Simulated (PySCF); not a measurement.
F$_{2}$Mg (SMILES [F][Mg][F]), singlet, at a GFN2-xTB geometry (such geometries of metal compounds can be far from the true shape).

The PySCF input:
```python
from pyscf import gto, scf, dft

mol = gto.Mole()
mol.atom = '''
    Mg    0.403059   -0.055331   -0.136477
    F    -0.457258    1.185522   -0.931550
    F    -0.080153   -1.111747    1.113519
'''
mol.basis = 'def2-svp'
mol.charge = 0
mol.spin = 0
mol.verbose = 4
mol.build()

mf = dft.RKS(mol)
mf.xc = 'b3lyp'
mf = mf.density_fit(auxbasis='def2-universal-jkfit')
mf.kernel()
```

Estimate the HOMO-LUMO gap that DF-B3LYP/def2-SVP run with PySCF returns for this input.

6.57 eV

Estimate the nuclear repulsion energy that DF-B3LYP/def2-SVP returns for this input.

80.8148 Eh
